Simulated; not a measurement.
Reactions of C2H8BClSi (`C[SiH2]BCCl`).

Computed with an electronic-structure code on PBE0-D4/def2-TZVP structures; ΔE is electronic, products minus reactants. CCSD(T)/CBS is the MP2 limit (def2-TZVPP, def2-QZVPP) plus CCSD(T) − MP2 in def2-TZVPP, frozen cores. This one scheme is used for every species. Functionals use def2-TZVPP. def2 core potentials past Kr. For Br, In outer-core shells are correlated without core-valence functions, which leaves a few kJ/mol of doubt a bond. Scalar relativity is left out up to krypton. Each species was taken in one conformer, which may not be the lowest. Close contacts that the SMILES don't draw, and that count in the energies: Cl···B 2.17 Å in `C[SiH2]BCCl`; In···Cl 2.94 Å in `ClC[CH2][InH2]`; Cl···B 2.14 Å in `S[SiH2]BCCl`; Cl···B 2.18 Å in `[AlH2][BH]CCl`.

```csv
reaction,B2PLYP (kcal/mol),CCSD(T)/CBS(def2) (kcal/mol)
`C[SiH2]BCCl` + HCl → `C[SiH2]Cl` + `BCCl`,-28.1,-25.8
`C[SiH2]BCCl` + `[ZnH2]` → `B[SiH2]C` + `Cl[CH2][ZnH]`,7.7,8.3
`C[SiH2]BCCl` + `PS` → `C[SiH2]SP` + `BCCl`,-17.9,-17.1
`C[SiH2]BCCl` + HBr → `ClCBr` + `B[SiH2]C`,19.1,20.8
`C[SiH2]BCCl` + `OB(O)O` → `C[SiH2]OB(O)O` + `BCCl`,-27.0,-25.0
`C[SiH2]BCCl` + `[CH3][InH2]` → `ClC[CH2][InH2]` + `B[SiH2]C`,10.9,9.6
`C[SiH2]BCCl` + NH₃ → `C[SiH2]N` + `BCCl`,-14.8,-12.3
`C[SiH2]BCCl` + `CC(C)S` → `S[SiH2]BCCl` + `CC(C)C`,-17.1,-17.4
`C[SiH2]BCCl` + `O[SiH2][NH][AlH2]` → `[AlH2][BH]CCl` + `C[SiH2]N[SiH2]O`,14.9,14.9
`C[SiH2]BCCl` + `C#[C][ZnH]` → `C#CB[SiH2]C` + `Cl[CH2][ZnH]`,4.2,5.6
```

Largest T1 diagnostic: 0.016, for `[ZnH2]`.

Wall times of runs on species here (2 to 14 atoms): PBE0-D4/def2-TZVPP single point (25 runs), 0.2 to 7 s each on 2 to 4 threads, plus one NVIDIA H100 GPU for 2 of the runs; PBE0-D4/def2-TZVP vibrational analysis (18 runs), 1.5 s to 2.7 min each on 2 to 4 threads. They ran on various AMD EPYC, Arm Neoverse and Intel Xeon processors (where recorded). Some hosts and some GPUs were shared, and the program was a development build.
